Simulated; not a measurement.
`N=C(S)N[SiH2]O` + `O[SiH2]F` → `O[SiH2]O[SiH2]F` + `N=C(N)S`  (ligand exchange at the Si–N bond)

Calculated with an electronic-structure code (gas phase, PBE0-D4/def2-TZVP geometries, no zero-point term in ΔE). CCSD(T)/CBS adds triple-zeta CCSD(T) − MP2 to the extrapolated MP2 energy (def2 sets, frozen cores). Functionals use def2-TZVPP. B3LYP here is the variant with VWN-RPA as its local correlation; programs differ in this. One conformer a species, not always the lowest.

Question: Is it downhill or uphill in electronic energy at CCSD(T)/CBS, and by how much? (An estimate is asked.)

Answer: The calculation gave: Downhill: ΔE = -0.71 eV.

Question: What do these levels give: PBE-D4, r2SCAN-D4, PBE0-D4, B3LYP-D4, ωB97X-V, ωB97M-V, B2PLYP, PBE0, B3LYP, MP2/def2-TZVPP, SCS-MP2/def2-TZVPP, MP2/CBS(def2)? (Estimate.)

Answer: the program gave: PBE-D4 -0.64, r2SCAN-D4 -0.72, PBE0-D4 -0.67, B3LYP-D4 -0.72, ωB97X-V -0.71, ωB97M-V -0.70, B2PLYP -0.75, PBE0 -0.70, B3LYP -0.77, MP2/def2-TZVPP -0.68, SCS-MP2/def2-TZVPP -0.73, MP2/CBS(def2) -0.69 eV.

Largest T1 diagnostic among the species: 0.014.

The D4 term adds +0.05 eV with B3LYP and +0.03 eV with PBE0; it sums over pairs of atoms, weighted by their polarisabilities, and B3LYP, whose exchange is more repulsive, gets the larger term. In def2-TZVPP, CCSD(T) changes the Hartree–Fock value by +0.18 eV (the triples alone add +0.03 eV) and MP2 changes it by +0.20 eV.

Wall-clock times of runs on species here (6 to 12 atoms): PBE-D4/def2-TZVPP single point (4 runs), 0.75 to 2.6 s each on 2 to 4 threads, plus one NVIDIA H100 GPU for one of the runs; PBE0-D4/def2-TZVP vibrational analysis (3 runs), 29 s to 2 min each on 2 to 4 threads. They ran on various AMD EPYC, Arm Neoverse and Intel Xeon processors (where recorded). Some hosts and some GPUs were shared, and the program was a development build.
